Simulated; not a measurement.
**Energy profile**

The step: Si₂H₆ ([SiH3][SiH3]) + CH₄O ([CH3][OH]) → CH₆OSi ([CH3][O][SiH3]) + SiH₄; bonds formed: Si1–O7, Si2–H6; bonds broken: Si1–Si2, H6–O7 (atoms numbered as in the saddle structure below).

```xyz
14
angstrom
Si -1.2351 -0.3196 -0.0872
Si 0.6396 -0.8593 1.9037
H -0.9539 -1.6707 -0.6248
H -2.1096 0.3358 -1.1168
H -2.0802 -0.2969 1.1349
H 0.7038 0.4062 0.2473
O 0.0833 0.8846 -0.4733
C 0.5491 1.1734 -1.8054
H 0.3193 -0.0804 3.1422
H 2.1186 -1.1216 1.9697
H 0.0024 -2.2013 2.0930
H -0.3228 1.3974 -2.4167
H 1.0816 0.3121 -2.2116
H 1.2036 2.0405 -1.7548
```

Electronic energies by CCSD(T) at an estimated basis limit (MP2 extrapolated from triple and quadruple zeta, plus CCSD(T) − MP2 in triple zeta), on PBE0-D4/def2-TZVP structures; CH$_{10}$OSi$_{2}$, closed shell; no counterpoise correction. Computed with an electronic-structure code (basis: def2-TZVPP and def2-QZVPP); correlated methods freeze the cores. Extrapolation: Hartree–Fock as exp(−7.88 √X), correlation as X^−2.97.

Problem. Give the profile in kJ/mol, counted from the separated reactants. (To be estimated.)

Solution. By the calculation:
```json
{"point": "separated: Si$_{2}$H$_{6}$ (linked as [SiH3][SiH3]; Si1, Si2, H3, H4, H5, H9, H10, H11; singlet) + CH$_{4}$O (linked as [CH3][OH]; H6, O7, C8, H12, H13, H14; singlet)", "kJ/mol": "0.0"}
{"point": "start structure", "kJ/mol": "-14.3"}
{"point": "saddle", "kJ/mol": "154.0"}
{"point": "end structure", "kJ/mol": "-95.5"}
{"point": "separated: CH$_{6}$OSi (linked as [CH3][O][SiH3]; Si1, H3, H4, H5, O7, C8, H12, H13, H14; singlet) + SiH$_{4}$ (Si2, H6, H9, H10, H11; singlet)", "kJ/mol": "-85.0"}
```

No T1 diagnostic of these runs exceeds 0.013.

For scale, one of the runs: CCSD(T)/def2-TZVPP, 286 basis functions, launched by `dft run in.yaml --threads 8 --pin off --events-out ev --progress --plain --max-ram 19148MiB`. The run took 100 s on 8 CPU threads of an Arm Neoverse V1 (shared host), with 8.2 GiB of host memory at its peak.
